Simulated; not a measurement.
Two isomers of CH7FOSi2: A = `O[SiH2]C[SiH2]F`, B = `FC[SiH2]O[SiH3]`.

Calculated with an electronic-structure code (gas phase, PBE0-D4/def2-TZVP geometries, no zero-point term in ΔE). CCSD(T)/CBS adds triple-zeta CCSD(T) − MP2 to the extrapolated MP2 energy (def2 sets, frozen cores). DFT in def2-TZVPP. Each species was taken in one conformer, which may not be the lowest.

A:

Z-matrix (Å, degrees):
```
Si
C 1 1.870
O 1 1.650 2 112.2
H 1 1.483 2 109.6 3 116.5
H 1 1.488 2 108.9 3 -122.7
Si 2 1.854 1 115.8 3 -167.0
H 2 1.096 1 109.7 3 69.1
H 2 1.098 1 107.8 3 -47.3
H 3 0.957 1 117.9 2 -75.5
F 6 1.604 2 109.3 1 -53.5
H 6 1.484 2 111.9 1 -172.0
H 6 1.484 2 110.9 1 64.8
```

B:

Z-matrix (Å, degrees):
```
C
Si 1 1.887
F 1 1.395 2 109.3
H 1 1.096 2 111.7 3 119.4
H 1 1.096 2 111.7 3 -119.8
O 2 1.631 1 109.8 3 -59.2
H 2 1.486 1 109.1 3 61.6
H 2 1.485 1 108.5 3 -178.1
Si 6 1.640 2 144.0 1 56.9
H 9 1.486 6 110.3 2 41.4
H 9 1.483 6 107.8 2 161.1
H 9 1.485 6 110.0 2 -79.5
```

Task: Which isomer does CCSD(T)/CBS put lower? Give the gap. (An estimate is asked.)

Result: Computed: A, by 154.8 kJ/mol.

Task: Give E(B) − E(A) in kJ/mol with CCSD(T)/def2-TZVPP, ωB97M-V, HF/def2-TZVPP, MP2/def2-TZVPP, CCSD/def2-TZVPP, B2PLYP, PBE-D4. (Estimate.)

Result: the program gave: CCSD(T)/def2-TZVPP 150.3, ωB97M-V 149.0, HF/def2-TZVPP 128.9, MP2/def2-TZVPP 162.2, CCSD/def2-TZVPP 148.2, B2PLYP 145.5, PBE-D4 147.2. None reverses the order clearly.

Largest T1 diagnostic: 0.011.

From PBE to PBE0 (25 % exact exchange), in def2-TZVPP and without D4, E(B) − E(A) moves by +3.2 kJ/mol. In def2-TZVPP, CCSD(T) changes the Hartree–Fock value by +21.4 kJ/mol (the triples alone add +2.1 kJ/mol) and MP2 changes it by +33.2 kJ/mol.

Wall-clock times of runs on species here (12 atoms): PBE-D4/def2-TZVPP single point (2 runs), 2.8 s each; PBE0-D4/def2-TZVPP single point (2 runs), 3.5 to 3.6 s each; wB97M-V/def2-TZVPP single point (2 runs), 13 to 14 s each; PBE0-D4/def2-TZVP relaxation (2 runs), 56 to 66 s each; CCSD(T)/def2-TZVPP single point (2 runs), 3.4 to 3.9 min each. They ran on 4 threads of Arm Neoverse V1. The hosts were shared with other jobs. The program was a development build.
